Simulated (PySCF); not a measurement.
## How the method changes the constants of AtPb

State: ²Π (doublet), unpaired electrons π ↑. Set-up: At def2-SVP with ECP60, Pb def2-SVP with ECP60; scalar-relativistic core potentials (PySCF 2.14). De refers to At + Pb in their high-spin ground configurations, without counterpoise correction. The functionals are run spin-unrestricted. A positive dipole means At(−)Pb(+).

```csv
Level,Re (Å),ωe (cm⁻¹),De (eV),μ (D)
UHF,2.954,133,1.51,4.16
UHF-MP2,2.923,141,2.43,n/a
UHF-SCS-MP2,2.936,138,2.32,n/a
UHF-CCSD,2.939,137,2.27,n/a
UHF-CCSD(T),2.940,137,2.36,n/a
PBE,2.925,136,2.94,2.57
BLYP,2.964,129,2.81,2.62
TPSS,2.923,136,2.91,2.77
r²SCAN,2.912,139,2.78,2.85
PBE0,2.903,140,2.75,2.97
MN15,2.889,142,2.70,2.88
LC-ωPBE,2.876,146,2.39,3.40
```

**Question.** Which functional lies closest to UHF-CCSD(T) in De, which farthest, and by how much do they differ from it?

**Answer.** Closest is LC-ωPBE (-6.4 pm in Re, +6.6 % in ωe, +0.03 eV in De against UHF-CCSD(T) in the same basis), farthest PBE (-1.5 pm in Re, -0.7 % in ωe, +0.58 eV in De). CCSD(T) converges more slowly with the basis than the functionals do and binds too weakly in this one, so the order can change at the basis-set limit.

**Question.** What does a quarter of exact exchange do here, going from PBE to PBE0?

**Answer.** PBE0 less PBE: -2.2 pm in Re, +2.9 % in ωe, -0.19 eV in De. Exact exchange removes part of the self-interaction that spreads semilocal densities, and in most molecules shortens and stiffens the bond and lowers De.

**Question.** What does the step from GGA to meta-GGA do here, going from PBE to r²SCAN?

**Answer.** r²SCAN less PBE: -1.3 pm in Re, +2.2 % in ωe, -0.16 eV in De. 

Correlated steps freeze 8 core orbitals. Correlated levels converge slowly with the basis: in double zeta they bind strong bonds too weakly, by up to about 1 eV, and carry superposition errors of some tenths. These are scalar-relativistic numbers at best; spin–orbit coupling would shift them, the dissociation energy most. Counting both spins, an empty level lies below a filled one in some of these solutions, because spin and occupation are held. The state was picked by a PBE0 search and need not be the measured ground state.

The whole job (state search and all levels along the bond) took about 2.9 min on 1 thread of Arm Neoverse V2 (shared host), peak memory 0.6 GiB.
